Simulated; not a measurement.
All-electron atom: Hs XVIII in [Rn] 5f5. All-electron calculation, scalar-relativistic Kohn-Sham, r2SCAN, spin-unpolarised, spherical densities, finite nucleus; meta-GGA in the generalised Kohn-Sham scheme; Fermi nuclear charge, rms radius 5.97 fm (estimated from 0.836 A^(1/3) + 0.57 fm). Program: a radial shooting solver on a logarithmic mesh with Libxc functionals.

Normalised radial functions P(r) = r R(r), r in bohr:

```
   r/bohr * 4f, o 5d, + 5f (the largest magnitude, 1.99, reaches the edge; | marks zero, & curves that meet)
0.0007122                             &
  0.00108                             &
  0.00165                             &
 0.002501                             &
 0.003821                             &
 0.005793                             &
 0.008852                             &
  0.01353                             &o
   0.0205                             & o
  0.03133                             +*  o
   0.0475                             |+*    o
  0.07258                             |  +   * o
     0.11                             |   o  +       *
   0.1681                    o        |          +             *
   0.2569                   o         |     +                    *
   0.3894                     +       |        o      *
    0.595           +                 |    *               o
    0.902                +            *          o
    1.378                         +   * o
    2.089                             &
    3.193                             &
```

4f: eigenvalue -1227.8 eV, 0 radial nodes, <r> = 0.267 bohr, 90 % of the charge inside 0.406 bohr. 5d: eigenvalue -585.73 eV, 2 radial nodes at r = 0.126, 0.330 bohr, <r> = 0.609 bohr, 90 % of the charge inside 0.871 bohr. 5f: eigenvalue -394.14 eV, 1 radial node at r = 0.317 bohr, <r> = 0.690 bohr, 90 % of the charge inside 1.01 bohr.

Run time: the calculation behind this took 0.2 s of wall time on one thread of Arm Neoverse N1. The host was shared with other jobs, which can slow a run.
